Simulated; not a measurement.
Values are calculated unless marked as measured or tabulated.
Task: Species: Np53+. Configuration: [Kr] 4d4. Level of theory: Dirac Kohn-Sham, relativistic LDA (MacDonald-Vosko exchange, VWN5 correlation), spin-unpolarised, spherical densities, finite nucleus; open shells fill j = l - 1/2 first; Fermi nuclear charge, rms radius 5.7436 fm (a radial shooting solver on a logarithmic mesh with Libxc functionals). Some entries of the table are withheld. Estimate them.

| orbital | occ. | eigenvalue (eV) | <r^2> (bohr^2) | r(max) (bohr) |
|---|---|---|---|---|
| 1s1/2 | 2 | -120594.7 | 0.0002568 | (1) |
| 2s1/2 | 2 | -24907.37 | 0.003768 | 0.04802 |
| 2p1/2 | 2 | (2) | 0.002588 | (3) |
| 2p3/2 | 4 | (4) | 0.003744 | (5) |
| 3s1/2 | 2 | -8314.589 | 0.02384 | 0.1348 |
| 3p1/2 | 2 | -7977.685 | 0.02132 | 0.1246 |
| 3p3/2 | 4 | -7032.715 | 0.02701 | 0.1420 |
| 3d3/2 | 4 | (6) | 0.02011 | 0.1088 |
| 3d5/2 | 6 | (7) | 0.02160 | 0.1134 |
| 4s1/2 | 2 | -3837.077 | 0.09554 | 0.2870 |
| 4p1/2 | 2 | -3686.100 | 0.09299 | 0.2811 |
| 4p3/2 | 4 | -3375.953 | 0.1106 | 0.3092 |
| 4d3/2 | 4 | (8) | 0.1024 | (9) |
| 4d5/2 | 0 | (10) | 0.1072 | (11) |

Result: 
(1) 1s1/2 r(max) (bohr): 0.008023
(2) 2p1/2 eigenvalue (eV): -24159.08
(3) 2p1/2 r(max) (bohr): 0.03416
(4) 2p3/2 eigenvalue (eV): -20181.93
(5) 2p3/2 r(max) (bohr): 0.04317
(6) 3d3/2 eigenvalue (eV): -6505.774
(7) 3d5/2 eigenvalue (eV): -6312.280
(8) 4d3/2 eigenvalue (eV): -3143.881
(9) 4d3/2 r(max) (bohr): 0.2915
(10) 4d5/2 eigenvalue (eV): -3080.403
(11) 4d5/2 r(max) (bohr): 0.2989

The run behind this needed 0.08 s of wall time on one thread (processor not recorded).
